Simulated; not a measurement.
Input:

Input:
```yaml
crystal:
  periodic: [false, false, false]
  atoms:
    - {symbol: C, position_ang: [-2.30089086, -0.22615182, 0.00619749]}
    - {symbol: C, position_ang: [-1.03523567, 0.27814436, 0.09106989]}
    - {symbol: C, position_ang: [0.11819520, -0.48604369, -0.11596630]}
    - {symbol: C, position_ang: [1.40839242, 0.04900140, -0.02457503]}
    - {symbol: N, position_ang: [2.48030890, 0.48443528, 0.04924190]}
    - {symbol: H, position_ang: [-3.16585840, 0.39907741, 0.17357635]}
    - {symbol: H, position_ang: [-2.47526605, -1.26801292, -0.23146078]}
    - {symbol: H, position_ang: [-0.90183162, 1.32716992, 0.33143923]}
    - {symbol: H, position_ang: [0.03802727, -1.53898281, -0.35860442]}
basis:
  gaussian:
    orbitals: def2-TZVPD
hamiltonian:
  xc: {name: revPBE}
magnetization: {spin_polarized: true, initial_magnetization: 1}
output: {forces: true}
```

Task: Predict the final energy.

Result: -209.53523 Eh (revPBE/def2-TZVPD). The basis has 221 functions.

It need not be the lowest isomer of its formula.
